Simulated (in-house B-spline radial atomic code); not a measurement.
RPA and G0W0 for Be3+, 1s1, highest spin, as one setting changes: the radius of a hard wall (bohr). Start: PBE. A dash marks a level of low quasi-particle weight. Computed with a B-spline radial code for spherical atoms: all electrons, non-relativistic, point nucleus, each spin shell either full or empty, empty states to l = 9 with an (l + 1/2)⁻⁴ tail; G0W0 by contour deformation at full frequency.

Relativity, left out, deepens the 1s level by about Z⁴α²/8 hartree.

With one electron the exact correlation energy is zero, so what RPA and GW give is self-correlation.

| radius of a hard wall (bohr) | mean-field level (eV) | G0W0 level (eV) | RPA correlation (Eh) |
| --- | --- | --- | --- |
| 2 | -192.49 | 1s up -217.25 | -0.022675 |
| 2.5 | -192.52 | 1s up -217.24 | -0.022677 |
| 3 | -192.52 | 1s up -217.24 | -0.022677 |
| 3.5 | ? | ? | ? |
| 4 | -192.52 | 1s up -217.24 | -0.022676 |
| 5 | ? | ? | ? |
| 6 | -192.52 | 1s up -217.24 | -0.022675 |
| 8 | -192.52 | 1s up -217.24 | -0.022675 |
| 12 | -192.52 | 1s up -217.24 | -0.022675 |

Question: What belongs in the row for 3.5?

Answer: mean-field level (eV): -192.52; G0W0 level (eV): 1s up -217.24; RPA correlation (Eh): -0.022676.

Question: What belongs in the row for 5?

Answer: mean-field level (eV): -192.52; G0W0 level (eV): 1s up -217.24; RPA correlation (Eh): -0.022675.

Run times: 9 timed runs behind this took 0.2 to 0.3 s of wall time each (median 0.2 s), on one thread (processor not recorded).
